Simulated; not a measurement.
Reactions of C3H7FSn (`C=[C](F)[SnH2][CH3]`).

Computed with an electronic-structure code on PBE0-D4/def2-TZVP structures; ΔE is electronic, products minus reactants. CCSD(T)/CBS adds triple-zeta CCSD(T) − MP2 to the extrapolated MP2 energy (def2 sets, frozen cores). This one scheme is used for every species. DFT in def2-TZVPP. Elements past krypton have def2 core potentials. For In, Sn outer-core shells are correlated without core-valence functions, which leaves a few kJ/mol of doubt a bond. One conformer a species, not always the lowest.

```
                                                                                 reaction  MP2/CBS(def2) (kJ/mol)  B2PLYP (kJ/mol)  CCSD(T)/CBS(def2) (kJ/mol)
                                      `C=[C](F)[SnH2][CH3]` + H₂ → `[CH3][SnH3]` + `C=CF`                     -26              -45                         -34
                            `C=[C](F)[SnH2][CH3]` + `C#CC` → `C=C(F)C#CC` + `[CH3][SnH3]`                      -5              -17                          -3
               `C=[C](F)[SnH2][CH3]` + `[NH2][SnH3]` → `C=C(F)[NH][SnH3]` + `[CH3][SnH3]`                      -2              -13                          -2
                            `C=[C](F)[SnH2][CH3]` + `N=CO` → `[CH3][SnH2][O]C=N` + `C=CF`                     -42              -43                         -42
                          `C=[C](F)[SnH2][CH3]` + `CSC` → `[CH3][SnH2][CH3]` + `C=C(F)SC`                     -22              -20                         -18
                `C=[C](F)[SnH2][CH3]` + `C=C(O)C#N` → `[CH3][SnH2][C]#N` + `C=C(O)C(=C)F`                     -68              -67                         -68
`C=[C](F)[SnH2][CH3]` + `[CH3][InH][CH2]Cl` → `[CH3][SnH2][CH2]Cl` + `C=[C](F)[InH][CH3]`                      -5               -7                          -4
                                 `C=[C](F)[SnH2][CH3]` + HCl → `[CH3][SnH2][Cl]` + `C=CF`                    -120             -124                        -117
```

Largest T1 diagnostic: 0.014, for `[CH3][SnH2][O]C=N`.

Wall-clock times of runs on species here (2 to 12 atoms): PBE0-D4/def2-TZVPP single point (21 runs), 0.05 to 6.5 s each; PBE0-D4/def2-TZVP relaxation (21 runs), 0.15 to 76 s each; CCSD(T)/def2-TZVPP single point (21 runs), 0.1 s to 9.9 min each; PBE0-D4/def2-TZVP vibrational analysis (14 runs), 0.15 s to 3.2 min each. They ran on 2 to 4 threads of various AMD EPYC, Arm Neoverse and Intel Xeon processors (where recorded). Some hosts were shared with other jobs. The program was a development build.
